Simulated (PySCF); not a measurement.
The aim was a calculation of C2H9AlN (SMILES [CH3][Al]([CH3])<-[NH3]), doublet, at a GFN2-xTB geometry (such geometries of metal compounds can be far from the true shape) (the spin is typed, not shown lowest) with CCSD/STO-3G (PySCF).

PySCF was given this input:
```python
from pyscf import gto, scf, cc

mol = gto.M(
    atom='''
Al    0.45612501    0.14400214    0.58553422
C     1.18040402    1.02448517   -1.10446545
H     2.00314753    0.45334385   -1.55194589
H     1.59408064    2.01416057   -0.88401319
H     0.44282261    1.18205973   -1.90181117
C    -1.48074391    0.53159024    1.08975994
H    -1.92499362   -0.27422218    1.68696724
H    -2.15887810    0.70017555    0.24339754
H    -1.55151213    1.43153730    1.70965678
N    -0.21172714   -1.59855754   -0.61587026
H    -0.84351527   -1.16649869   -1.28504584
H    -0.73313935   -2.29622058   -0.09560394
H     0.52649194   -2.06291305   -1.13422149
''',
    basis='sto-3g',
    verbose=4,
)

mf = scf.UHF(mol)
mf.kernel()

mycc = cc.CCSD(mf)
mycc.kernel()
print('E(CCSD) = %.10f' % mycc.e_tot)
mf.analyze()
```

What the program printed (banner, timings and long lists left out):

```
Traceback (most recent call last):
  File "input.py", line 3, in <module>
  File "site-packages/pyscf/gto/mole.py", line 119, in M
  File "site-packages/pyscf/gto/mole.py", line 2604, in build
  File "site-packages/pyscf/gto/mole.py", line 2392, in nelec
RuntimeError: Electron number 41 and spin 0 are not consistent
Note mol.spin = 2S = Nalpha - Nbeta, not 2S+1
```

Question: Find the mistake and give the fix.

Answer: spin was left out for an open shell. The program stops before any SCF cycle: `RuntimeError: Electron number 41 and spin 0 are not consistent`. Mend: spin=1.
```diff
     basis='sto-3g',
+    spin=1,
 )
```
The mended run converges to -373.01693 Eh.
